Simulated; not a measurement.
All-electron atom: neutral rutherfordium in [Rn] 5f14 6d1.5 7s2 6f0.5 (fractional occupations, a model configuration). Method: Dirac Kohn-Sham, PBEsol, spin-unpolarised, spherical densities, point nucleus; open shells fill j = l - 1/2 first; computed with a radial shooting solver on a logarithmic mesh with Libxc functionals.

Unscreened Slater integrals over Kohn-Sham orbitals (eV). Large and small components are both included.

F0(6f5/2,6f5/2): 0.91184
F2(6f5/2,6f5/2): 0.56814
F4(6f5/2,6f5/2): 0.40035
F0(6f5/2,6d3/2): 1.0760
F2(6f5/2,6d3/2): 0.016588
G1(6f5/2,6d3/2): 0.00020029
G3(6f5/2,6d3/2): 0.00011306
F0(6f5/2,7s1/2): 1.0759
G3(6f5/2,7s1/2): 0.00019463
F0(6f5/2,5f7/2): 1.0760
F2(6f5/2,5f7/2): 0.0024877
F4(6f5/2,5f7/2): 2.5670e-05
G2(6f5/2,5f7/2): 3.3624e-06
G4(6f5/2,5f7/2): 2.4795e-06
G6(6f5/2,5f7/2): 1.8949e-06
F0(6d3/2,6d3/2): 9.9228
F2(6d3/2,6d3/2): 5.0311
F0(6d3/2,7s1/2): 8.5380
G2(6d3/2,7s1/2): 3.3828
F0(6d3/2,5f7/2): 12.794
F2(6d3/2,5f7/2): 3.5885
G3(6d3/2,5f7/2): 1.3436
G5(6d3/2,5f7/2): 1.0161
F0(7s1/2,7s1/2): 7.7927
F0(7s1/2,5f7/2): 9.9373
G3(7s1/2,5f7/2): 0.46282
F0(5f7/2,5f7/2): 25.814
F2(5f7/2,5f7/2): 12.811
F4(5f7/2,5f7/2): 8.3896
F6(5f7/2,5f7/2): 6.1731

Timing: the calculation behind this took 0.65 s of wall time on one thread (processor not recorded).
